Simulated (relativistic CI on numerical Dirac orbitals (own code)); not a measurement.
**Calculated levels, Rg102+**

These numbers are calculated, not measured: Dirac-Coulomb-Breit CI, KLI orbitals optimised for each configuration, model QED (radiative potential, 1s self-energy scaled to tabulated hydrogen-like ionisation energies up to Z = 110 and extrapolated), unscaled Slater integrals (own radial code, finite nucleus).

Configurations in the expansion (outside the closed core 1s2): 2s²2p⁵, 2s2p⁶, 2s²2p⁴3s, 2s²2p⁴3p, 2s²2p⁴3d, 2p⁶3s, 2s2p⁵3s, 2p⁶3p, 2p⁶3d, 2s²2p⁴4s, 2s2p⁵3p, 2s²2p⁴4p, 2s²2p³3s², 2s²2p⁴4d, 2s²2p⁴4f, 2s2p⁵3d, 2s²2p³3s3p, 2s²2p⁴5s, 2s²2p³3s3d, 2s²2p⁴5p, 2s²2p³3p², 2s²2p⁴5d, 2s²2p⁴5f, 2s²2p⁴5g, 2s²2p³3p3d, 2s²2p³3d², 2s2p⁴3s², 2s2p⁵4s, 2s2p⁵4p, 2s2p⁴3s3p, 2s2p⁵4d, 2s2p⁵4f, 2s2p⁴3s3d, 2s2p⁴3p², 2s2p⁴3p3d, 2s2p⁵5s. Levels of other configurations are missing.

The lowest level is 2s²2p⁵ ²P°3/2, with 100 % of that term; Hund's rules for 2s²2p⁵ give ²P° with J = 3/2, in agreement.

| No. | Configuration | Term | J | E (eV) | % | Next component (%) | Landé g | Lifetime (s) |
| --- | --- | --- | --- | --- | --- | --- | --- | --- |
| 1 | 2s²2p⁵ | ²P° | 3/2 | 0.0 | 100 |  | 1.250 |  |
| 2 | 2s²2p⁵ | ²P° | 1/2 | 10485.4 | 100 |  | 0.529 | 1.09e-13 |
| 3 | 2s2p⁶ | ²S | 1/2 | 11376.7 | 100 |  | 1.867 | 5.88e-16 |
| 4 | 2s²2p⁴3s | ⁴P | 5/2 | 18196.6 | 67 | 33 ²D | 1.390 | 2.93e-15 |
| 5 | 2s²2p⁴3s | ²P | 3/2 | 18218.0 | 56 | 33 ²D | 1.111 | 4.91e-16 |
| 6 | 2s²2p⁴3s | ²S | 1/2 | 18322.2 | 66 | 22 ⁴P | 1.948 | 9.77e-16 |
| 7 | 2s²2p⁴3p | ²D° | 5/2 | 18451.9 | 37 | 26 ⁴D° | 1.123 | 5.61e-14 |
| 8 | 2s²2p⁴3p | ⁴P° | 3/2 | 18455.2 | 30 | 26 ²P° | 1.380 | 1.08e-13 |
| 9 | 2s²2p⁴3p | ²P° | 1/2 | 18570.2 | 74 | 19 ⁴D° | 0.611 | 6.75e-14 |
| 10 | 2s²2p⁴3p | ⁴D° | 7/2 | 21461.8 | 67 | 33 ²F° | 1.271 | 7.27e-15 |
| 11 | 2s²2p⁴3p | ²D° | 5/2 | 21463.6 | 52 | 39 ⁴P° | 1.268 | 7.30e-15 |
| 12 | 2s²2p⁴3p | ²P° | 1/2 | 21465.9 | 52 | 37 ²S° | 1.203 | 7.33e-15 |
| 13 | 2s²2p⁴3p | ²P° | 3/2 | 21555.5 | 49 | 28 ²D° | 1.264 | 6.25e-15 |
| 14 | 2s²2p⁴3p | ²P° | 3/2 | 21605.5 | 72 | 11 ⁴D° | 1.293 | 7.25e-15 |
| 15 | 2s²2p⁴3d | ²F | 7/2 | 21701.2 | 39 | 30 ²G | 1.043 | 1.05e-14 |
| 16 | 2s²2p⁴3d | ⁴D | 5/2 | 21706.9 | 30 | 30 ²F | 1.079 | 1.01e-15 |
| 17 | 2s²2p⁴3d | ⁴D | 3/2 | 21709.5 | 31 | 31 ²D | 1.140 | 3.47e-15 |
| 18 | 2s²2p⁴3d | ⁴P | 1/2 | 21715.8 | 54 | 23 ²P | 1.706 | 4.02e-16 |
| 19 | 2s²2p⁴3d | ²D | 3/2 | 21825.7 | 70 | 17 ⁴F | 0.775 | 2.06e-15 |
| 20 | 2s²2p⁴3d | ⁴F | 9/2 | 22268.5 | 67 | 33 ²G | 1.204 | 4.82e-13 |
| 21 | 2s²2p⁴3d | ²F | 7/2 | 22270.2 | 50 | 40 ⁴D | 1.201 | 1.81e-13 |
| 22 | 2s²2p⁴3d | ²P | 1/2 | 22295.6 | 65 | 21 ²S | 1.087 | 2.52e-16 |
| 23 | 2s²2p⁴3d | ²D | 5/2 | 22332.5 | 53 | 20 ⁴P | 1.187 | 1.02e-16 |
| 24 | 2s²2p⁴3d | ²P | 3/2 | 22333.8 | 47 | 33 ²D | 1.179 | 9.33e-17 |
| 25 | 2s²2p⁴3d | ²D | 5/2 | 22409.5 | 70 | 9 ⁴D | 1.167 | 2.11e-16 |
| 26 | 2s²2p⁴4s | ⁴P | 5/2 | 27752.3 | 67 | 33 ²D | 1.395 | 1.31e-15 |
| 27 | 2s²2p⁴4s | ²P | 3/2 | 27759.2 | 56 | 33 ²D | 1.106 | 7.32e-16 |
| 28 | 2s²2p⁴4p | ²D° | 5/2 | 27853.6 | 37 | 26 ⁴D° | 1.128 | 1.28e-15 |
| 29 | 2s²2p⁴4p | ⁴P° | 3/2 | 27855.1 | 30 | 26 ²P° | 1.374 | 1.27e-15 |
| 30 | 2s²2p⁴4s | ²S | 1/2 | 27873.6 | 66 | 22 ⁴P | 1.973 | 9.97e-16 |

Energies count from the lowest computed level; ° marks odd parity; lifetimes are radiative, by E1, M1, E2, M2 decay to levels of this space only.

The mean weight of the leading LS term, summed over parents, in these 30 levels is 58 %, and that of the leading jj configuration (from the same eigenvectors) 100 %, so jj coupling describes them better and the LS labels are nominal.

At this charge energies of transitions that change n are usually good to better than 1 %, and those within a shell (Δn = 0) to a few per cent.

LS names give the leading component of a level, which can be under half, so a name can repeat, a term be missing and a line seem to break the LS rules.

Timing: the run behind this took 4.6 s on one thread (processor not recorded).
